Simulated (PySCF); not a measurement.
## First-order multiplets

Atoms are numbered as in `[F:1][CH2:2][C:3]1=[CH:4][CH2:5][c:6]2[cH:7][cH:8][cH:9][cH:10][c:11]21`. Each H is labelled by its parent atom.

- spin–spin couplings from B3LYP/pcJ-1 (spin–dipole term only in couplings to heteroatoms)
- PBE0-D3(BJ)/def2-SVP geometry
- shieldings: GIAO PBE0/pcSseg-1
- run in PySCF 2.14.0 with density-fitted response routines
- non-relativistic Hamiltonian, one computed conformer, no solvent, fast rotation and ring inversion assumed for equivalent nuclei

References, each an isolated molecule treated in the same way: CFCl3 for 19F (σ = 177.25 ppm); TMS for 13C (σ = 184.41 ppm).

Spectrometer: 600 MHz for 1H. First-order analysis; couplings under 1 Hz (under 4 Hz in carbon signals) are ignored, and nearly equal couplings are merged; the smaller ones broaden or split the lines further.

Task: What pattern does F1 show (19F)?

Result: A triplet of doublets at δ -260.8: 53.9 Hz to H(C2) (2 × 1H, 2 bonds away), 1.6 Hz to H(C4) (1 × 1H, 4 bonds away). Lines in Hz from the centre (relative intensity): +54.7 (1), +53.1 (1), +0.8 (2), -0.8 (2), -53.1 (1), -54.7 (1). The outer lines are 109.4 Hz apart, the sum of the couplings kept, or 0.194 ppm at this field.

Task: What pattern does C5 show in the proton-coupled 13C spectrum?

Result: A triplet of doublets at δ 40.5: 134.3 Hz to H(C5) (2 × 1H, 1 bond away), 8.7 Hz to H(C4) (1 × 1H, 2 bonds away). Lines in Hz from the centre (relative intensity): +138.7 (1), +129.9 (1), +4.3 (2), -4.3 (2), -129.9 (1), -138.7 (1). The outer lines are 277.3 Hz apart, the sum of the couplings kept, or 1.838 ppm at this field.

Task: What pattern does C6 show in the proton-coupled 13C spectrum?

Result: A doublet of triplets of triplets at δ 150.2: 8.4 Hz to H(C8) (1 × 1H, 3 bonds away), 7.2 Hz to H(C4) and H(C10) (2 × 1H, 3 bonds away), 4.2 Hz to H(C5) (2 × 1H, 2 bonds away). Lines in Hz from the centre (relative intensity): +15.6 (1), +11.4 (2), +8.4 (2), +7.2 (2), +4.2 (4), +3.0 (2), +1.2 (1), +0.0 (4), -1.2 (1), -3.0 (2), -4.2 (4), -7.2 (2), -8.4 (2), -11.4 (2), -15.6 (1). The outer lines are 31.2 Hz apart, the sum of the couplings kept, or 0.207 ppm at this field.

Task: What pattern does C9 show in the proton-coupled 13C spectrum?

Result: A doublet of doublets at δ 131.8: 166.2 Hz to H(C9) (1 × 1H, 1 bond away), 7.5 Hz to H(C7) (1 × 1H, 3 bonds away). Lines in Hz from the centre (relative intensity): +86.8 (1), +79.3 (1), -79.3 (1), -86.8 (1). The outer lines are 173.7 Hz apart, the sum of the couplings kept, or 1.151 ppm at this field.

Unscaled 3J(H,H) at this level run about 10 % above measured values.

Wall times with 20 atoms in the input: PBE0/pcSseg-1 NMR shielding, 62 s; B3LYP/pcJ-1 indirect spin-spin coupling, 3.4 min. They ran on one thread of Arm Neoverse V2. Each time covers all that its run computed. The hosts were shared with other jobs.
